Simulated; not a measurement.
Loss of HF: C2H6F2Sn → C2H5FSn + HF

Species: C2H6F2Sn `C[CH2][SnH]([F])[F]`, singlet; C2H5FSn `C[CH2][Sn][F]`, singlet; HF, singlet. 

Shapes, held fixed at every level: PBE0-D4/def2-TZVP. Flexible molecules stand in one conformer, not always the lowest. Programs: an electronic-structure code. The zero-point and thermal change to 298 K, harmonic and unscaled (PBE0-D4/def2-TZVP), is +1.6 kJ/mol.

| level | kind | ΔH(298 K) (kJ/mol) | less CCSD(T)/def2-TZVPP | core time (sum over the molecules) |
| --- | --- | --- | --- | --- |
| HF/def2-TZVPP | Hartree–Fock | +95.2 | +4.2 | – |
| r2SCAN-D4/def2-TZVPP | meta-GGA | +101.8 | +10.8 | 51 s |
| B3LYP-D4/def2-TZVPP | global hybrid | +77.0 | -14.0 | 50 s |
| PBE0-D4/def2-TZVPP | global hybrid | +89.9 | -1.1 | 31 s |
| B2PLYP/def2-TZVPP | double hybrid | +81.5 | -9.5 | 60 s |
| CCSD(T)/def2-SVP | coupled cluster or CI | +94.8 | +3.8 | 96 s |
| CCSD/def2-SVP | coupled cluster or CI | +94.0 | +3.0 | – |
| CCSD(T)/def2-TZVPP | coupled cluster or CI | +91.0 | 0.0 | 48 min |

The highest level, CCSD(T)/def2-TZVPP, gives ΔH(298 K) = +91.0 kJ/mol; the levels span +77.0 to +101.8. The column of differences is taken from that level and isn't an error. No measured value is set beside it here. For atoms past krypton def2 sets carry core potentials with scalar relativity. Correlated rows may include outer-core shells of Sn, which these sets cover unevenly. Core time is wall time times threads, on shared x86 and Arm servers, and rough.

Time and hardware: 21 timed runs behind this (inputs of 2 to 11 atoms) took 0.15 s to 10 min of wall time each (median 4.4 s), on 2 to 4 threads of Arm Neoverse V1 (where recorded). For example: PBE0-D4/def2-TZVPP single point (3 runs), 0.15 to 5.5 s each; CCSD(T)/def2-TZVPP single point (3 runs), 0.25 s to 10 min each. This isn't a like-for-like benchmark. Some hosts were shared, and the program was a development build.
